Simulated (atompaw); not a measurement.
# Pt: variants of one PAW (atompaw) potential

Base potential:

| Property | Result |
| --- | --- |
| Element | platinum |
| Generator | atompaw 4.2.0.5 |
| Type | PAW |
| Functional | PBE |
| Relativity | scalar-relativistic |
| Frozen core | [Kr] 4d10 4f14 5s2 |
| Valence charge | 16 |
| Reference configuration | 5p6 5d8.5 6s0 6p0 (charge +1.5) |
| Partial waves | 6s (bound, empty): rc 2.40 bohr; 6s channel at 0.8 Ry: rc 2.40 bohr; 5p (bound): rc 1.35 bohr; 6p (bound, empty): rc 2.05 bohr; 5d (bound): rc 1.40 bohr; 5d channel at 1.25 Ry: rc 2.40 bohr |
| Local potential | troulliermartins scheme with l = 3 at 1 Ry, radius 2.15 bohr |
| Core correction | smooth core density matched at 1.85 bohr |
| Augmentation charge | sinc compensation charge, radius 2.20 bohr; PAW radius 2.40 bohr; waves and projectors: custom rrkj gramschmidtortho |

Cutoffs, loose and tight: the cutoffs (Ry, on a coarse ladder) from which the occupation-weighted sum of valence levels, in a spherical-Bessel basis at the reference potential, stays within 10 and 1 mRy of its value at 400 Ry. They see the waves, projectors and local potential, not the compensation charge or the core. A dash means not determined.

A true bound ghost makes a file unfit for plane-wave use even where its test errors are small: the radial tests pick states by their node count and pass the ghost by.

| change | outcome | cutoff, loose | cutoff, tight | bound ghosts |
| --- | --- | --- | --- | --- |
| base | generated, no UPF (negative core plus compensation charge) | 55 Ry | 100 Ry | s |
| local potential troulliermartins scheme with l = 3 at 1 Ry, radius 2.24 bohr | generated, no UPF (negative core plus compensation charge) | 55 Ry | 100 Ry | s |
| wave 6s channel at 0.8 Ry: rc 2.40 bohr becomes 6s channel at 0.8 Ry: rc 2.10 bohr | generated, no UPF (negative core plus compensation charge) | 55 Ry | 100 Ry | s |
| wave 6p (bound): rc 2.05 bohr becomes 6p (bound): rc 2.32 bohr | generated, no UPF (negative core plus compensation charge) | 55 Ry | 100 Ry | s |
| augmentation sinc compensation charge, radius 1.58 bohr; PAW radius 2.40 bohr; waves and projectors: custom rrkj gramschmidtortho | generated, no UPF (negative core plus compensation charge) | 55 Ry | 100 Ry | s |
| reference 5p6 5d9 6s0 6p1 | failed: atompaw: The overlap operator has at least one negative eigenvalue! | – | – | – |
| core [Kr] 4d10, valence charge 32; reference 4f14 5s2 5p6 5d9 6s0 6p1; waves now 5s (bound): rc 1.20 bohr; 6s (bound): rc 1.60 bohr; 5p (bound): rc 1.20 bohr; 6p (bound): rc 2.05 bohr; 5d (bound): rc 2.05 bohr; 5d channel at 0.4 Ry: rc 1.90 bohr; 4f (bound): rc 0.90 bohr; 4f channel at -3.25 Ry: rc 0.90 bohr; local potential troulliermartins scheme with l = 4 at 1 Ry, radius 2.00 bohr; core correction smooth core density matched at 1.15 bohr; augmentation sinc compensation charge, radius 1.75 bohr; PAW radius 2.05 bohr; waves and projectors: custom rrkj gramschmidtortho | failed: atompaw: The overlap operator has at least one negative eigenvalue! | – | – | – |
| wave 5d channel at 1.25 Ry: rc 2.40 bohr becomes 5d channel at 0.37 Ry: rc 2.40 bohr | failed: atompaw: The overlap operator has at least one negative eigenvalue! | – | – | – |
| functional LDA (PW92) | generated, no UPF (negative core plus compensation charge) | 55 Ry | 100 Ry | s |
| augmentation besselshape compensation charge, radius 2.20 bohr; PAW radius 2.40 bohr; waves and projectors: custom rrkj gramschmidtortho | generated, no UPF (negative core plus compensation charge) | 55 Ry | 100 Ry | s |

(1) What comes out with this change to the base: waves 6s (bound); 6s channel at 0.8 Ry; 5p (bound); 6p (bound); 5d (bound); 5d channel at 1.25 Ry; augmentation sinc compensation charge, radius 2.20 bohr; PAW radius 2.40 bohr; waves and projectors: bloechl?

(2) What comes out with this change to the base: all radii scaled by about 1.08 (s 2.58, p 1.46, d 1.52 bohr); local potential troulliermartins scheme with l = 3 at 1 Ry, radius 2.32 bohr; augmentation sinc compensation charge, radius 2.38 bohr; PAW radius 2.58 bohr; waves and projectors: custom rrkj gramschmidtortho; core correction smooth core density matched at 2.00 bohr?

(3) What comes out with this change to the base: core correction smooth core density matched at 0.98 bohr?

## Answers

(1) outcome: generated; cutoff, loose: 40 Ry; cutoff, tight: 60 Ry; bound ghosts: s.

(2) outcome: generated, no UPF (negative core plus compensation charge); cutoff, loose: 50 Ry; cutoff, tight: 90 Ry; bound ghosts: s.

(3) outcome: generated; cutoff, loose: 55 Ry; cutoff, tight: 100 Ry; bound ghosts: s.

Cost: 12 timed runs behind this (3 unconverged or failed) lasted 7.2 to 11 s of wall time each (median 9.9 s), on one thread (processor not recorded).
